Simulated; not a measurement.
Input:

Input:
```yaml
crystal:
  periodic: [false, false, false]
  atoms:
    - {symbol: B, position_ang: [0.03154051, 0.00000000, -0.86289106]}
    - {symbol: N, position_ang: [-0.04724772, 0.00000000, 0.41798935]}
    - {symbol: H, position_ang: [0.17303150, 0.00000000, 1.38852984]}
basis:
  gaussian:
    orbitals: cc-pVTZ
total_charge: -1
magnetization: {spin_polarized: false}
correlation: {method: ccsd_t, electrons: outside_noble_gas}
```

Task: What final total energy does it print?

Result: -80.02357 Eh (CCSD(T)/cc-pVTZ). The basis has 74 functions.
